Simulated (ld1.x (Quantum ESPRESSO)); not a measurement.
## Debugging a pseudopotential input (palladium, ld1.x (Quantum ESPRESSO) 7.5)

Command:

```bash
ld1.x < Pd.in > Pd.out
```

Input:

```
&input
   title='Pd', zed=46., rel=2, dft='PZ', iswitch=3, dx=0.03,
   config='[Kr] 4d8 5s0 5p0', rel_dist='average',
   nld=5, rlderiv=2.35, eminld=-10.0, emaxld=5.0, deld=0.04
 /
 &inputp
   pseudotype=3, lpaw=.true., tm=.true., lloc=-1, rcloc=0.95,
   nlcc=.true., new_core_ps=.true.,
   which_augfun='BESSEL', rmatch_augfun=1.30,
   file_pseudopw='Pd.UPF', file_wfcaegen='ae.wfc', file_wfcncgen='nc.wfc', file_beta='beta', file_chi='chi', file_wfcusgen='us.wfc'
 /
6
4S  1  0   2.00   0.00  1.20  1.25  0.0
5S  2  0   0.00   0.00  1.20  1.25  0.0
4P  2  1   6.00   0.00  1.40  1.85  0.0
5P  3  1   0.00   0.00  1.40  1.85  0.0
4D  3  2   8.00   0.00  1.75  2.15  0.0
4D  3  2   0.00  -1.65  1.75  2.15  0.0
 &test
   configts(1)='4s2 4p6 4d8 5s0 5p0'
 /
```

Output (end):

```

       r > 0.62 : true rho core
      Core charge pseudized with two Bessel functions
      Integrated core pseudo-charge :  16.67

     Fully relativistic calculation: |psi|^2

     Wfc 4S LC norm =  0.99958481 SC norm =  0.00041519 missing  0.00000000
     Speed at rcutus      0.665 a.u.,  v/c =  0.004856,  (v/c)^2 = -0.00002358

     Wfc 5S LC norm =  0.99993637 SC norm =  0.00006214 missing  0.00000149
     Speed at rcutus      0.317 a.u.,  v/c =  0.002310,  (v/c)^2 =  0.00000534

     Wfc 4P LC norm =  0.99963979 SC norm =  0.00036021 missing  0.00000000
     Speed at rcutus      0.477 a.u.,  v/c =  0.003484,  (v/c)^2 = -0.00001214

     Wfc 4P LC norm =  0.99965785 SC norm =  0.00034215 missing  0.00000000
     Speed at rcutus      0.485 a.u.,  v/c =  0.003541,  (v/c)^2 = -0.00001254

     Wfc 5P LC norm =  0.99995382 SC norm =  0.00004582 missing  0.00000036
     Speed at rcutus      0.737 a.u.,  v/c =  0.005380,  (v/c)^2 =  0.00002894

     Wfc 5P LC norm =  0.99995563 SC norm =  0.00004089 missing  0.00000348
     Speed at rcutus      0.691 a.u.,  v/c =  0.005042,  (v/c)^2 =  0.00002542

     Wfc 4D LC norm =  0.99979295 SC norm =  0.00020703 missing  0.00000002
     Speed at rcutus      0.399 a.u.,  v/c =  0.002913,  (v/c)^2 =  0.00000848

     Wfc 4D LC norm =  0.99979740 SC norm =  0.00020239 missing  0.00000021
     Speed at rcutus      0.417 a.u.,  v/c =  0.003041,  (v/c)^2 =  0.00000925
      Wfc-us  4P rcutus= 1.880  Estimated cut-off energy=    24.84 Ry
      Wfc-us  4P rcutus= 1.880  Estimated cut-off energy=    24.69 Ry
      Wfc-us  5P rcutus= 1.880  Estimated cut-off energy=    46.87 Ry
      Wfc-us  5P rcutus= 1.880  Estimated cut-off energy=    46.58 Ry
      Wfc-us  4D rcutus= 2.120  Estimated cut-off energy=    26.52 Ry
      Wfc-us  4D rcutus= 2.120  Estimated cut-off energy=    26.48 Ry
      Wfc-us  4D rcutus= 2.120  Estimated cut-off energy=    31.83 Ry
      Wfc-us  4D rcutus= 2.120  Estimated cut-off energy=    30.79 Ry

 %%%%%%%%%%%%%%%%%%%%%%%%%%%%%%%%%%%%%%%%%%%%%%%%%%%%%%%%%%%%%%%%%%%%%%%%%%%%%%
     Error in routine invmat (1):
     error in DGETRF
 %%%%%%%%%%%%%%%%%%%%%%%%%%%%%%%%%%%%%%%%%%%%%%%%%%%%%%%%%%%%%%%%%%%%%%%%%%%%%%

     stopping ...
```

This input was made by a single change from one that runs to its end. What was changed?

The change: mesh step dx=0.03. The program stops during the generation: "invmat: error in DGETRF".

Timing: of two timed runs behind this (1 unconverged or failed), the shorter lasted 0.7 s of wall time and the longer 3.8 s, on one thread (processor not recorded).
